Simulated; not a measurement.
Bk XXXVI, configuration [Kr] 4d10 4f14 5s2 (the NIST ground configuration).

Calculated with a radial shooting solver on a logarithmic mesh with Libxc functionals: Dirac Kohn-Sham, PBE, spin-unpolarised, spherical densities, point nucleus.

Energy parts (eV):
part                       energy
total                  -861061.22
kinetic                1095530.24
electron-nucleus      -2188069.95
Hartree                 244673.13
exchange-correlation    -13194.63

Orbitals (lengths in bohr, moments of r in powers of bohr):
orbital  occ.  eigenvalue (eV)       <r^4>  <1/r>      <r^2>
1s1/2       2        -133154.5   1.462e-07  136.2  0.0002239
2s1/2       2        -26286.52  0.00001927  34.82   0.003268
2p1/2       2        -25420.48  0.00001086  34.65   0.002226
2p3/2       4        -20413.11  0.00002254  24.25   0.003384
3s1/2       2        -7552.897   0.0006806  12.59    0.02114
3p1/2       2        -7162.131   0.0005717  12.47    0.01889
3p3/2       4        -5987.554   0.0009700  9.702    0.02490
3d3/2       4        -5388.353   0.0006030  9.607    0.01853
3d5/2       6        -5157.247   0.0006988  9.083    0.02011
4s1/2       2        -2750.929     0.01295  5.449    0.09539
4p1/2       2        -2572.024     0.01293  5.333    0.09427
4p3/2       4        -2249.706     0.02028  4.394     0.1188
4d3/2       4        -1970.809     0.01996  4.232     0.1150
4d5/2       6        -1911.608     0.02242  4.052     0.1222
4f5/2       6        -1545.988     0.01960  3.830     0.1083
4f7/2       8        -1529.316     0.02064  3.763     0.1114
5s1/2       2        -1343.843      0.1560  2.706     0.3397
5p1/2       0        -1265.397      0.1689  2.625     0.3520
5p3/2       0        -1158.431      0.2380  2.294     0.4192
6s1/2       0        -807.6749       1.070  1.640     0.9009

The highest occupied level is 5s1/2 at -1343.8 eV. The density falls to 0.001 e/bohr^3 at r = 1.20 bohr. For comparison, the ionisation energy in NIST's Atomic Spectra Database is 1360 eV (theoretical). In exact Kohn-Sham theory the highest level is minus the ionisation energy, but local and semilocal functionals leave it too shallow, through self-interaction and a potential that decays too fast; potentials with the right tail come closer.

The calculation behind this took 0.13 s (wall time) on one thread (processor not recorded).
